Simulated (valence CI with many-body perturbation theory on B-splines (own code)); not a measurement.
## Forbidden lines of Fl C

Method: configuration interaction combined with many-body perturbation theory (CI+MBPT): five valence electrons over a frozen Dirac-Fock core [Ne], radial functions for each j: 11 s, 11 p, 10 d, 8 f, 5 g, 2 h, with the one-electron correlation potential Σ1, the two-electron term Σ2, the three-electron term Σ3, Breit, model QED; selected CI, second order for the rest, scaled by the run's own slope (own B-spline code, finite nucleus).

The last digits are not significant, and no measured levels were compared; by estimate large intervals hold to a few tenths of a per cent, small ones and those within an open d or f shell to about a per cent. Among the levels kept, up to 4000 cm⁻¹ of a level comes from second order outside the variational space, and about a tenth of that is noise between levels of different J, which matters for small intervals. The start configuration was taken from a lighter ion of the sequence.

Lines 51 to 77 of 77 in falling wavelength, among levels below 8277.1 eV, chosen from the decays that carry over 1 % of a level's rate. Wavelengths and rates use the calculated energies. Electric multipoles are in the length gauge, E1 and E2 with the static RPA response of the core. Weak lines are less certain than strong ones. Lines between different terms over intervals too small for the method are left out, as are lines whose strength nearly cancels.

Levels are named by their leading jj configuration (3d3/2^4 stands for four electrons in 3d with j = 3/2), which in mixed levels can hold well under half, so a name can repeat and another be missing. Letters in brackets count levels of one name in rising energy.

```
λ vac (Å)                               Upper                               Lower  Type   A (s⁻¹)  Branch %
    3.700      (3s^2 3p3/2^2 3d5/2) J=5/2 [a]      (3s^2 3p1/2 3p3/2 3d5/2) J=9/2    E2  3.43e+10       5.1
    3.680      (3s^2 3p3/2^2 3d5/2) J=5/2 [a]  (3s^2 3p1/2 3p3/2 3d5/2) J=7/2 [a]    M1  1.44e+11      21.2
    3.453      (3s 3p1/2^2 3p3/2 3d5/2) J=9/2          (3s^2 3p1/2^2 3d5/2) J=5/2    M2  1.26e+09       1.1
    3.080  (3s 3p1/2^2 3p3/2 3d3/2) J=5/2 [a]          (3s^2 3p1/2^2 3p3/2) J=3/2    E2  3.85e+10       4.5
    3.077  (3s 3p1/2^2 3d3/2 3d5/2) J=7/2 [a]          (3s^2 3p1/2^2 3d5/2) J=5/2    E2  3.80e+10       1.0
    3.071          (3s 3p1/2^2 3d3/2^2) J=3/2          (3s^2 3p1/2^2 3d3/2) J=3/2    E2  3.40e+10      14.6
    3.065      (3s 3p1/2^2 3p3/2 3d3/2) J=7/2          (3s^2 3p1/2^2 3p3/2) J=3/2    E2  6.29e+10      13.9
    3.057          (3s 3p1/2^2 3d3/2^2) J=5/2          (3s^2 3p1/2^2 3d3/2) J=3/2    E2  1.27e+11      24.6
    3.056      (3s 3p1/2^2 3d3/2 3d5/2) J=9/2          (3s^2 3p1/2^2 3d5/2) J=5/2    E2  7.37e+10       1.9
    3.049  (3s 3p1/2^2 3d3/2 3d5/2) J=5/2 [b]          (3s^2 3p1/2^2 3d5/2) J=5/2    E2  7.51e+10       1.8
    3.037  (3s 3p1/2^2 3d3/2 3d5/2) J=3/2 [b]          (3s^2 3p1/2^2 3d5/2) J=5/2    E2  6.91e+10       1.6
    3.029      (3s 3p1/2^2 3d3/2 3d5/2) J=1/2          (3s^2 3p1/2^2 3d5/2) J=5/2    E2  7.60e+10       1.7
    3.028          (3s 3p1/2^2 3d3/2^2) J=1/2          (3s^2 3p1/2^2 3d3/2) J=3/2    E2  9.37e+10      29.3
    2.667  (3s 3p1/2^2 3d3/2 3d5/2) J=5/2 [a]          (3s^2 3p1/2^2 3d3/2) J=3/2    E2  5.49e+10       1.4
    2.663  (3s 3p1/2^2 3p3/2 3d5/2) J=7/2 [a]          (3s^2 3p1/2^2 3p3/2) J=3/2    E2  1.20e+11       1.9
    2.658  (3s 3p1/2^2 3p3/2 3d5/2) J=3/2 [a]          (3s^2 3p1/2^2 3p3/2) J=3/2    E2  2.37e+11       1.5
    2.655          (3s 3p1/2^2 3d5/2^2) J=5/2          (3s^2 3p1/2^2 3d5/2) J=5/2    E2  1.23e+11       1.6
    2.649  (3s 3p1/2^2 3d3/2 3d5/2) J=5/2 [b]          (3s^2 3p1/2^2 3d3/2) J=3/2    E2  1.98e+11       4.8
    2.648          (3s 3p1/2^2 3d5/2^2) J=7/2          (3s^2 3p1/2^2 3d5/2) J=5/2    E2  4.08e+11       5.4
    2.644  (3s 3p1/2^2 3d3/2 3d5/2) J=7/2 [b]          (3s^2 3p1/2^2 3d3/2) J=3/2    E2  2.35e+11       5.7
    2.642          (3s 3p1/2^2 3d5/2^2) J=3/2          (3s^2 3p1/2^2 3d5/2) J=5/2    E2  3.38e+11       4.1
    2.640  (3s 3p1/2^2 3d3/2 3d5/2) J=3/2 [b]          (3s^2 3p1/2^2 3d3/2) J=3/2    E2  2.32e+11       5.4
    2.637      (3s 3p1/2^2 3p3/2 3d5/2) J=1/2          (3s^2 3p1/2^2 3p3/2) J=3/2    E2  2.21e+11       4.8
    2.634      (3s 3p1/2^2 3d3/2 3d5/2) J=1/2          (3s^2 3p1/2^2 3d3/2) J=3/2    E2  2.59e+11       5.8
    2.624          (3s 3p1/2^2 3d5/2^2) J=1/2          (3s^2 3p1/2^2 3d5/2) J=5/2    E2  2.25e+11       2.4
    1.993          (3s^2 3p1/2^2 4p1/2) J=1/2          (3s^2 3p1/2^2 3p3/2) J=3/2    E2  2.60e+12       1.3
    1.643          (3s^2 3p1/2^2 4p3/2) J=3/2          (3s^2 3p1/2^2 3p3/2) J=3/2    E2  1.68e+12       1.4
```

A run of the calculation behind this took 2.8 min on one thread of Arm Neoverse V1. The host was shared with other jobs, which can slow a run.
